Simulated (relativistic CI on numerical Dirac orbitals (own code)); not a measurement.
**Slater and spin-orbit integrals, Po LXI**

Computed by Dirac-Coulomb-Breit CI, KLI orbitals optimised for each configuration, QED by a radiative potential, unscaled Slater integrals (own radial code, finite nucleus).

Slater integrals F^k, G^k are unscaled and averaged over j, outside the closed core [Ne]; ζ comes from projecting the Hamiltonian with its Breit term on Σ l·s of the shell.

- 3s²3p⁶3d⁶: F^2(3d,3d) = 700090, F^4(3d,3d) = 452250, ζ(3d) = 415680 cm⁻¹; <r>(3d) = 0.1459, <r^2>(3d) = 0.02467 (bohr units).
- 3s²3p⁵3d⁷: ζ(3p) = 3.237e+06, F^2(3d,3d) = 699270, F^4(3d,3d) = 451700, F^2(3p,3d) = 606560, G^1(3p,3d) = 644740, G^3(3p,3d) = 430130, ζ(3d) = 412960 cm⁻¹; <r>(3p) = 0.1619, <r^2>(3p) = 0.03048, <r>(3d) = 0.1461, <r^2>(3d) = 0.02472 (bohr units).
- 3s²3p⁴3d⁸: F^2(3p,3p) = 599370, ζ(3p) = 3.2357e+06, F^2(3d,3d) = 698430, F^4(3d,3d) = 451130, F^2(3p,3d) = 606180, G^1(3p,3d) = 644770, G^3(3p,3d) = 430030, ζ(3d) = 410250 cm⁻¹; <r>(3p) = 0.162, <r^2>(3p) = 0.03052, <r>(3d) = 0.1462, <r^2>(3d) = 0.02477 (bohr units).

(1) Give the Racah parameters of the d shell in 3s²3p⁶3d⁶.

Averages of the first 10 configurations, taken without configuration mixing, which lowers the lowest level and can move excited configurations by several eV; other configurations of the list can lie among them:

| Configuration | Parity | States | Average energy above the lowest level (eV) |
| --- | --- | --- | --- |
| 3s²3p⁶3d⁶ | even | 210 | 218.3 |
| 3s²3p⁵3d⁷ | odd | 720 | 904.4 |
| 3s²3p⁴3d⁸ | even | 675 | 1600.3 |
| 3s3p⁶3d⁷ | even | 240 | 1592.5 |
| 3p⁶3d⁸ | even | 45 | 2980.0 |
| 3s3p⁵3d⁸ | odd | 540 | 2276.8 |
| 3s²3p⁶3d⁵4s | even | 504 | 2686.9 |
| 3s²3p⁶3d⁵4p | odd | 1512 | 2949.5 |
| 3s²3p⁴3d⁷4s | even | 3600 | 4046.2 |
| 3s²3p⁶3d⁵4d | even | 2520 | 3215.5 |

Answers

(1) B = F²/49 − 5F⁴/441 = 9160 cm⁻¹ and C = 35F⁴/441 = 35893 cm⁻¹.

The run behind this took 2.4 s of wall time on one thread (processor not recorded).
